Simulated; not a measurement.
Task: Name a neutral molecule of C, S, Si and H with HOMO–LUMO gap (B3LYP/def2-TZVPP) between 5.20 and 5.50 eV and size of the dipole moment (ωB97M-V/def2-TZVPP) between 1.15 and 1.45 D (PBE0-D4/def2-TZVP geometry).

Result: `CSC1[SiH2][SiH2]1` (5.39 eV, 1.27 D); `C1=CS[SiH2]1` (5.50 eV, 1.37 D); `[SiH3][SiH]1C=CS1` (5.40 eV, 1.34 D); `C=C1[SiH2][SiH2]S1` (5.36 eV, 1.29 D). Other molecules can fit too; these were computed, each in one conformer that needn't be the lowest.

B3LYP here is the variant with VWN-RPA as its local correlation; programs differ in this.

Wall-clock time of a run on species here: PBE0-D4/def2-TZVP vibrational analysis, 98 s. It ran on 2 threads of Arm Neoverse V2. Shared host; development build.
